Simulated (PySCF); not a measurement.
The geometry has D4h symmetry (within 0.05 Å) and had no frequency check at the DFT level, so a distortion to lower symmetry isn't ruled out.

Delta-SCF ions had no search for a lower state. Excitations are Tamm–Dancoff values on a coarser integration grid. The basis has no diffuse functions, so Rydberg states are missing or too high.

**closo-1,6-C2B4H6 (charge 0, multiplicity 1)**

Calculation: PBE0-D3(BJ)/def2-SVP (PySCF).

```json
{
 "HOMO": "-7.87 eV",
 "dipole_moment": "0.00 D",
 "LUMO": "0.63 eV",
 "HOMO–LUMO gap": "8.50 eV",
 "S1 excitation (TDA)": "7.44 eV",
 "S1 oscillator strength": "0.000",
 "brightest of the four lowest singlets (TDA)": "7.77 eV",
 "T1 excitation (TDA)": "6.07 eV",
 "S1–T1 gap (TDA)": "1.37 eV",
 "vertical ionisation energy (Delta-SCF)": "9.92 eV",
 "total_energy": "-4868.15 eV",
 "cost": "around 3 core-minutes (rough)"
}
```

```xyz
12

C      0.5338     0.2727    -0.9000
C     -0.5336    -0.2731     0.9000
B     -0.1910     1.1685     0.2410
B      0.1908    -1.1684    -0.2410
B     -1.0333    -0.0397    -0.6249
B      1.0332     0.0404     0.6249
H      1.0708     0.5473    -1.8055
H     -1.0707    -0.5474     1.8055
H     -0.3797     2.3208     0.4787
H      0.3797    -2.3207    -0.4785
H     -2.0524    -0.0792    -1.2411
H      2.0525     0.0790     1.2410
```
Charge 0, spin multiplicity 1.
